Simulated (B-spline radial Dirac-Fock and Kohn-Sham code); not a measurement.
# Binding energies of U⁴³⁺

System: the U⁴³⁺ ion, configuration 1s2 2s2 2p6 3s2 3p6 3d10 4s2 4p6 4d10 4f3; nuclear rms radius 5.8571 fm (A = 238).

These are calculated numbers from an atomic code on a B-spline grid; the model is Dirac-Fock energy differences between relaxed states, corrected for Breit and QED terms. Correlation and solid-state effects are left out. Energies are counted from the vacuum level.

All terms are in eV, carry their sign (relaxation lowers the binding energy) and add up to the binding energy; ⟨r⟩ is the mean radius of the orbital in the initial state.

| subshell | −ε (Koopmans) | relaxation | Gaunt | retardation | self-energy | vacuum polarisation | binding energy | ⟨r⟩ (bohr) |
| --- | --- | --- | --- | --- | --- | --- | --- | --- |
| K | 118285.7 | -77.08 | -531.93 | 51.45 | -341.33 | 85.16 | 117472.0 | 0.014 |
| L1 | 23778.4 | -35.82 | -65.84 | 5.21 | -55.80 | 13.41 | 23639.5 | 0.057 |
| L2 | 22968.9 | -41.51 | -110.40 | 10.71 | -4.90 | 1.57 | 22824.4 | 0.046 |
| L3 | 19137.4 | -35.60 | -70.59 | 16.71 | -5.15 | -0.39 | 19042.4 | 0.056 |
| M1 | 7435.7 | -12.33 | -13.88 | 1.13 | -13.29 | 3.18 | 7400.5 | 0.146 |
| M2 | 7071.4 | -13.60 | -22.76 | 1.85 | -1.53 | 0.42 | 7035.7 | 0.138 |
| M3 | 6168.0 | -11.32 | -14.38 | 3.51 | -1.42 | -0.12 | 6144.3 | 0.155 |
| M4 | 5598.4 | -14.06 | -10.38 | 0.98 | 0.80 | -0.13 | 5575.6 | 0.134 |
| M5 | 5416.4 | -13.24 | -7.49 | 1.08 | 0.34 | -0.12 | 5397.0 | 0.139 |
| N1 | 3124.3 | -2.31 | -4.16 | 0.40 | -3.99 | 0.96 | 3115.2 | 0.305 |
| N2 | 2958.0 | -2.47 | -6.60 | 0.58 | -0.45 | 0.13 | 2949.2 | 0.302 |
| N3 | 2686.7 | -1.95 | -4.10 | 1.09 | -0.43 | -0.04 | 2681.3 | 0.330 |
| N4 | 2421.9 | -2.21 | -2.78 | 0.32 | 0.22 | -0.04 | 2417.5 | 0.320 |
| N5 | 2368.7 | -2.01 | -1.95 | 0.36 | 0.09 | -0.04 | 2365.2 | 0.328 |
| N6,7 | 2056.9 | -2.48 | -0.48 | 0.10 | 0.17 | -0.03 | 2054.1 | 0.305 |

For the deepest level, K (1s), the Breit terms make up -0.409 % of the binding energy, QED -0.218 % and orbital relaxation -0.066 %.

Spin-orbit splittings: 2p 3782.0 eV, 3p 891.5 eV, 3d 178.6 eV, 4p 267.9 eV, 4d 52.30 eV.

Going to the tabulated ground configuration of the next ion removes an electron from N6,7 (4f), computed at 2054.1 eV. NIST lists 2070 ± 100 eV as the ionisation energy of this species (theoretical), +15.86 eV from the computed value, within the stated uncertainty.
